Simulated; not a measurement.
Reactions of CH$_{4}$GeS (`S=[CH][GeH3]`).

Gas-phase electronic energies from the program, PBE0-D4/def2-TZVP geometries. CCSD(T)/CBS adds triple-zeta CCSD(T) − MP2 to the extrapolated MP2 energy (def2 sets, frozen cores). This one scheme is used for every species. Functionals use def2-TZVPP. B3LYP here is the variant with VWN-RPA as its local correlation; programs differ in this. For Ge, Se outer-core shells are correlated without core-valence functions, which leaves a few kJ/mol of doubt a bond. Scalar relativity is left out up to krypton. One conformer a species, not always the lowest.

| reaction | CCSD(T)/CBS(def2) (eV) |
| --- | --- |
| `S=[CH][GeH3]` + `F[SiH]1CS1` → `F[Si@H]1S[C@@H]1[GeH3]` + `C=S` | ? |
| `S=[CH][GeH3]` + `N[SiH2][SiH3]` → `[SiH3][SiH2][NH][GeH3]` + `C=S` | -0.23 |
| `S=[CH][GeH3]` + `[GeH3][SeH]` → `[GeH3][Se][GeH3]` + `C=S` | -0.78 |
| `S=[CH][GeH3]` + `N[SiH3]` → `[SiH3][NH][GeH3]` + `C=S` | -0.22 |
| `S=[CH][GeH3]` + `N[SiH3]` → `[SiH3]NC=S` + GeH₄ | -0.37 |
| `S=[CH][GeH3]` + `BN` → `B[NH][GeH3]` + `C=S` | -0.11 |
| `S=[CH][GeH3]` + CH₃OH → `COC=S` + GeH₄ | ? |
| `S=[CH][GeH3]` + `N[SiH](F)F` → `F[SiH](F)[NH][GeH3]` + `C=S` | -0.23 |

(1) Fill in the missing values. (Estimate.)

Largest T1 diagnostic: 0.017, for `[SiH3]NC=S`.

Results:

(1) The program gave: `S=[CH][GeH3]` + `F[SiH]1CS1` → `F[Si@H]1S[C@@H]1[GeH3]` + `C=S`: -0.11 eV; `S=[CH][GeH3]` + CH₃OH → `COC=S` + GeH₄: -0.04 eV.

Wall times of runs on species here (4 to 13 atoms): PBE0-D4/def2-TZVPP single point (18 runs), 0.6 to 7.5 s each; PBE0-D4/def2-TZVP vibrational analysis (15 runs), 9 s to 2.5 min each. They ran on 2 to 4 threads of various AMD EPYC, Arm Neoverse and Intel Xeon processors (where recorded). Some hosts were shared, and the program was a development build.
